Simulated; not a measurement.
The rutherfordium ion Rf4+, configuration [Rn] 5f14. Calculated with a radial shooting solver on a logarithmic mesh with Libxc functionals: Dirac Kohn-Sham, LDA (Slater exchange, Perdew-Wang correlation), spin-unpolarised, spherical densities, finite nucleus; Fermi nuclear charge, rms radius 5.95 fm (estimated from 0.836 A^(1/3) + 0.57 fm).

Normalised radial functions P(r) = r R(r) (large component), r in bohr:

r,5f5/2
0.001343,0.0000
0.001551,0.0000
0.001792,0.0000
0.002069,0.0000
0.002409,0.0000
0.002782,0.0000
0.003213,0.0000
0.00371,0.0000
0.004319,0.0000
0.004988,0.0000
0.005761,0.0001
0.006653,0.0001
0.007746,0.0002
0.008945,0.0003
0.01033,0.0004
0.01193,0.0007
0.01378,0.0012
0.01604,0.0020
0.01853,0.0032
0.02139,0.0051
0.02471,0.0081
0.02876,0.0131
0.03322,0.0204
0.03836,0.0314
0.04431,0.0476
0.05158,0.0725
0.05957,0.1057
0.06879,0.1505
0.07945,0.2086
0.09249,0.2845
0.1068,0.3679
0.1234,0.4563
0.1425,0.5388
0.1659,0.6020
0.1915,0.6196
0.2212,0.5766
0.2555,0.4593
0.295,0.2642
0.3435,-0.0139
0.3967,-0.3176
0.4581,-0.6204
0.5291,-0.8787
0.6159,-1.0634
0.7113,-1.1361
0.8215,-1.1126
0.9487,-1.0127
1.104,-0.8554
1.276,-0.6863
1.473,-0.5203
1.701,-0.3720
1.981,-0.2435
2.287,-0.1510
2.642,-0.0858
3.051,-0.0439
3.552,-0.0190
4.102,-0.0074
4.737,-0.0024

5f5/2: eigenvalue -57.730 eV, 1 radial node at r = 0.341 bohr, <r> = 0.920 bohr, 90 % of the charge inside 1.44 bohr.

The run behind this needed 0.2 s of wall time on one thread (processor not recorded).
